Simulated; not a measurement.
Cm(NH2)3 in a box, plane waves

DFT PBE, spin-orbit coupling, plane waves, PAW, molecule in a box. The geometry was relaxed with Gaussian bases (PBE0; Cm Stuttgart RSC 1997 with ECP60, N def2-SVP, H def2-SVP) as a octet.

```yaml
crystal:
  lattice:
    - [13.3, 0.0, 0.0]
    - [0.0, 13.96, 0.0]
    - [0.0, 0.0, 10.62]
  atoms:
    - { symbol: Cm, position: [0.44610226, 0.50016332, 0.49998399], spin: 7.0, spin_axis: [0.0, 0.0, 1.0] }
    - { symbol: "N", position: [0.61494812, 0.50016261, 0.49998399] }
    - { symbol: H, position: [0.66161429, 0.50016261, 0.57623823] }
    - { symbol: H, position: [0.66161429, 0.50016261, 0.42372881] }
    - { symbol: "N", position: [0.36168045, 0.63947493, 0.49998399] }
    - { symbol: H, position: [0.33834812, 0.67797851, 0.57623823] }
    - { symbol: H, position: [0.33834812, 0.67797851, 0.42372881] }
    - { symbol: "N", position: [0.36167895, 0.36085244, 0.49998399] }
    - { symbol: H, position: [0.33834586, 0.32234957, 0.57623823] }
    - { symbol: H, position: [0.33834586, 0.32234957, 0.42372881] }
basis:
  ecutwfc: 420
  ecutrho_ratio: 4
kpoints:
  mp_grid: { grid: [1, 1, 1] }
hamiltonian:
  xc: pbe
scf:
  occupations: { method: gaussian, width: 0.01 }
output:
  forces: true
  eigenvalues: true
  populations: true
  hubbard: { sites: [{ species: Cm, l: f }] }
  write_density: true
  write_potential: true
  elf: true
  volumetric_format: npy
magnetization:
  noncollinear: true
  spin_orbit: true
```

Command:
```sh
dft run input.yaml --threads 4 --pin off --max-ram 8192MiB --backend cpu --events-out ev --progress --plain --runs-dir out
```
It took 88 s on 4 threads of Arm Neoverse N1, with other jobs on the host, peak memory 3.1 GiB.

(1) How does the SCF go?

(2) Which levels lie next to the highest filled one (eV, counted from it)?

(3) How is the f shell of Cm1 filled?

(4) What forces are left at this geometry, relaxed with Gaussian bases (eV/Å)?

The open shells may stand above their lowest state.

The Gaussian-basis geometry is a saddle point of its own level.

The forces come from the other functional as well as from the basis.

No other spin state of this charge was computed.

Results:

(1) 
```
SCF iter   1: F=—  HF=-17567.356241 eV  |F-HF|=—  |Δ(HF+E_count)|=         —  Δρ=3.76e-2
preconditioner: auto → Resta (q_TF=auto, 1.419 Å⁻¹)  ε∞=1.2  [insulator: Δε(μ)=1.803 eV  Ē_g=8.939 eV  σ=0.010 eV  W_gap=1.00  n_s
spin=Noncollinear: Resta preconditioning applied to the charge; magnetization (m_x, m_y, m_z) channels mix plain (no charge-respon
SCF iter   2: F=—  HF=-17553.790555 eV  |F-HF|=—  |Δ(HF+E_count)|=    1.36e1  Δρ=1.32e-2
SCF iter   3: F=—  HF=-17554.669629 eV  |F-HF|=—  |Δ(HF+E_count)|=   8.79e-1  Δρ=8.59e-3
...
SCF iter  11: F=—  HF=-17555.846932 eV  |F-HF|=—  |Δ(HF+E_count)|=   1.35e-2  Δρ=1.77e-4
SCF iter  12: F=—  HF=-17555.846759 eV  |F-HF|=—  |Δ(HF+E_count)|=   1.72e-4  Δρ=6.74e-5
SCF iter  13: F=—  HF=-17555.846441 eV  |F-HF|=—  |Δ(HF+E_count)|=   3.18e-4  Δρ=3.11e-5
SCF iter  14: F=—  HF=-17555.846442 eV  |F-HF|=—  |Δ(HF+E_count)|=   1.19e-6  Δρ=7.93e-6
SCF iter  15: F=-17555.846442 eV  HF=-17555.846442 eV  |F-HF|=9.32e-9  |Δ(HF+E_count)|=   1.64e-7  Δρ=1.10e-6
```

(2) Filled: -2.21, -1.91, -1.61, -1.23, -1.06, -1.02, -0.86, -0.85, -0.79, 0.00. Empty: 1.01, 1.39, 1.44, 1.51, 1.57, 1.89, 1.98, 2.11.

(3) Natural occupations, full = 1; spinor: 0.00, 0.01, 0.01, 0.04, 0.04, 0.06, 0.12, 0.97, 1.00, 1.00, 1.00, 1.00, 1.00, 1.00; in all 7.24 e. Spin moment (0.00, 0.00, 6.38) μB, orbital moment (0.00, 0.00, 0.20) μB.

(4) 
```
Cm   0.01  0.00  0.00
N   -0.15  0.00  0.00
H    0.06  0.00  0.05
H    0.06  0.00 -0.05
N    0.07 -0.13  0.00
H   -0.03  0.05  0.05
H   -0.03  0.05 -0.05
N    0.07  0.13  0.00
H   -0.03 -0.05  0.05
H   -0.03 -0.05 -0.05
```
